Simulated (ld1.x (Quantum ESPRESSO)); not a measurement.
## PBE TM dataset for Rb (Z = 37), scalar-relativistic all-electron reference.

The input file (ld1.x (Quantum ESPRESSO) 7.5):

```
&input
   title='Rb', zed=37., rel=1, dft='PBE', iswitch=3,
   config='[Kr] 4d0 5s0 5p1',
   nld=3, rlderiv=4.55, eminld=-4.0, emaxld=5.0, deld=0.02
 /
 &inputp
   pseudotype=2, tm=.true., lloc=-1, rcloc=1.40,
   nlcc=.true., new_core_ps=.true., rcore=1.55,
   file_pseudopw='Rb.UPF', file_wfcaegen='ae.wfc', file_wfcncgen='nc.wfc', file_beta='beta', file_chi='chi'
 /
3
4S  1  0   2.00   0.00  1.55  1.55  0.0
4P  2  1   6.00   0.00  1.85  1.85  0.0
4D  3  2   0.00   0.00  4.20  4.20  0.0
 &test
   configts(1)='4s2 4p6 4d0 5s0 5p1'
 /
```

Command:

```bash
ld1.x < Rb.in > Rb.out
```

The program printed (shortened: banner, matrices, multipoles, cross overlaps and the repeated all-electron block are left out):

```
Program LD1 v.7.5
     --------------------------- All-electron run ----------------------------

     Rb
     scalar relativistic calculation

     atomic number is 37.00
     dft =PBE   lsd =0 sic =0 latt =0  beta=0.20 tr2=1.0E-14
     Exchange-correlation= PBE
                           (   1   4   3   4   0   0   0)
     mesh =1219 r(mesh) = 100.89517 a.u. xmin = -7.00 dx = 0.01250
     1 Ry =  13.60569312 eV, c = 137.03599908

     n l     nl                  e(Ry)          e(Ha)          e(eV)
     1 0     1S 1( 2.00)     -1105.0722      -552.5361    -15035.2726
     2 0     2S 1( 2.00)      -147.7096       -73.8548     -2009.6921
     2 1     2P 1( 6.00)      -130.9524       -65.4762     -1781.6981
     3 0     3S 1( 2.00)       -22.0097       -11.0048      -299.4567
     3 1     3P 1( 6.00)       -16.6350        -8.3175      -226.3310
     4 0     4S 1( 2.00)        -2.4500        -1.2250       -33.3343
     4 1     4P 1( 6.00)        -1.2770        -0.6385       -17.3750
     3 2     3D 1(10.00)        -7.7481        -3.8741      -105.4183
     4 2     4D 1( 0.00)        -0.0454        -0.0227        -0.6170
     5 0     5S 1( 0.00)        -0.2140        -0.1070        -2.9117
     5 1     5P 1( 1.00)        -0.0989        -0.0494        -1.3452

     final scf error:  9.3E-15 reached in  33 iterations

     Etot =   -5962.285541 Ry,   -2981.142770 Ha,  -81121.027378 eV

     Ekin =    6106.361180 Ry,    3053.180590 Ha,   83081.276317 eV
     Encl =  -14365.220734 Ry,   -7182.610367 Ha, -195448.784954 eV
     Eh   =    2497.838898 Ry,    1248.919449 Ha,   33984.829513 eV
     Exc  =    -201.264884 Ry,    -100.632442 Ha,   -2738.348253 eV

     normalization and overlap integrals

     s(1S/1S) =  1.000000  <r> =   0.0403  <r2> =    0.0022  r(max) =   0.0264
     s(2S/2S) =  1.000000  <r> =   0.1778  <r2> =    0.0373  r(max) =   0.1498
     s(2P/2P) =  1.000000  <r> =   0.1551  <r2> =    0.0294  r(max) =   0.1196
     s(3S/3S) =  1.000000  <r> =   0.5105  <r2> =    0.2994  r(max) =   0.4500
     s(3P/3P) =  1.000000  <r> =   0.5187  <r2> =    0.3145  r(max) =   0.4444
     s(4S/4S) =  1.000000  <r> =   1.4543  <r2> =    2.4120  r(max) =   1.2543
     s(4P/4P) =  1.000000  <r> =   1.7191  <r2> =    3.4281  r(max) =   1.4213
     s(3D/3D) =  1.000000  <r> =   0.5253  <r2> =    0.3382  r(max) =   0.3922
     s(4D/4D) =  1.000000  <r> =   6.8317  <r2> =   59.3144  r(max) =   5.9840
     s(5S/5S) =  1.000000  <r> =   5.1320  <r2> =   30.3194  r(max) =   4.1127
     s(5P/5P) =  1.000000  <r> =   7.2180  <r2> =   59.3089  r(max) =   6.2908

     ------------------------ End of All-electron run ------------------------

     --------------------- Generating NC pseudopotential ---------------------

      Generating local potential from pseudized AE potential:
      Matching radius rcloc =   1.4000

      Local pseudo, rcloc= 1.404 Estimated cut-off energy=    12.43 Ry

      Computing core charge for nlcc:

       r > 1.55 : true rho core
      Core charge pseudized with two Bessel functions
      Integrated core pseudo-charge :   2.62

      Wfc   4S  rcut= 1.551  Using Troullier-Martins method

      Wfc   4P  rcut= 1.848  Using Troullier-Martins method

      Wfc   4D  rcut= 4.217  Using Troullier-Martins method

     ------------------- End of pseudopotential generation -------------------

     Computing logarithmic derivative in   4.57383
     Computing logarithmic derivative in   4.57383
     Computing the partial wave expansion
     R is outside the sphere for l=    0 j= 0.00
     R is outside the sphere for l=    1 j= 0.00
     R is outside the sphere for l=    2 j= 0.00

     ---------------------- Testing the pseudopotential ----------------------

     Rb
     scalar relativistic calculation

     atomic number is 37.00   valence charge is  9.00
     dft =PBE   lsd =0 sic =0 latt =0  beta=0.20 tr2=1.0E-14
     mesh =1219 r(mesh) = 100.89517 xmin = -7.00 dx = 0.01250

     n l     nl             e AE (Ry)        e PS (Ry)    De AE-PS (Ry)
     1 0     4S   1( 2.00)       -2.45002       -2.45004        0.00002
     2 1     4P   1( 6.00)       -1.27704       -1.27705        0.00001
     3 2     4D   1( 0.00)       -0.04535       -0.04535        0.00000
     2 0     5S   1( 0.00)       -0.21400       -0.21903        0.00503  !
     3 1     5P   1( 1.00)       -0.09887       -0.09913        0.00027

     eps = 7.8E-15  iter = 15

     Etot =   -5962.285541 Ry,   -2981.142770 Ha,  -81121.027378 eV
     Etotps =   -50.263986 Ry,     -25.131993 Ha,    -683.876373 eV

     Ekin =      14.208819 Ry,       7.104409 Ha,     193.320826 eV
     Encl =    -101.065992 Ry,     -50.532996 Ha,   -1375.072872 eV
     Ehrt =      37.603291 Ry,      18.801645 Ha,     511.618837 eV
     Ecxc =      -9.906676 Ry,      -4.953338 Ha,    -134.787188 eV
     (Ecc =      -1.838518 Ry,      -0.919259 Ha,     -25.014315 eV)
     Epseu=       8.896572 Ry,       4.448286 Ha,     121.044024 eV

     ---------------------- End of pseudopotential test ----------------------
```

ld1.x takes every shell without a wave as core, so the model core holds the 5p electrons as well and exchange and correlation see them twice. This cancels in the reference configuration, but the file is broken for other ones, and its errors say nothing about a proper core correction.

Generation and configuration tests took about 2.9 s on one core of a shared server CPU.
